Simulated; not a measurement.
These are r2SCAN/cc-pVTZ // B3LYP-D3(BJ)/def2-TZVP values and carry that method's errors.

Input:
```yaml
crystal:
  periodic: [false, false, false]
  atoms:
    - { symbol: C, position_ang: [-1.984043, 0.704807, 0.187219] }
    - { symbol: C, position_ang: [-0.914539, -0.035063, 0.710365] }
    - { symbol: N, position_ang: [0.229187, -0.14807, 0.152284] }
    - { symbol: Si, position_ang: [1.892854, -0.435038, -0.451338] }
    - { symbol: H, position_ang: [-2.916845, 0.742721, 0.730976] }
    - { symbol: H, position_ang: [-1.886654, 1.235465, -0.749743] }
    - { symbol: H, position_ang: [-1.038204, -0.565829, 1.663362] }
    - { symbol: H, position_ang: [2.485372, 0.90766, -0.52287] }
    - { symbol: H, position_ang: [1.696159, -1.114732, -1.739022] }
    - { symbol: H, position_ang: [2.436714, -1.29192, 0.621214] }
basis:
  gaussian: { orbitals: cc-pVTZ }
hamiltonian:
  xc: r2scan
total_charge: 1
magnetization:
  spin_polarized: true
  initial_magnetization: 2
```

Output:

```
WARN dft: RAYON_NUM_THREADS=2 ignored (pool sized by the plan → 2); use --threads N
Functional definition: r2SCAN
1138 factors; their error is unknown
mean field evaluation 1: about -11498.0136 eV, gradient 7.2e1 eV
mean field evaluation 2: about -11120.4493 eV, gradient 2.0e2 eV
mean field evaluation 4: about -11520.4909 eV, gradient 3.8e1 eV
mean field evaluation 8: about -11528.2979 eV, gradient 4.3e-1 eV
mean field evaluation 16: about -11528.2631 eV, gradient 3.2e-3 eV
mean field -11528.26309403 eV, -423.6558545684 hartree, gradient 4.6e-5 eV, S^2 2.035665; 0 other end points of the search recorded, 0 dependent functions left out
reference -11528.26310893 eV, -423.6558551159 hartree; 20, 18 occupied and 188, 190 virtual orbitals, 1138 factors
Total energy: -11528.26310893 eV, -423.6558551159 hartree
```
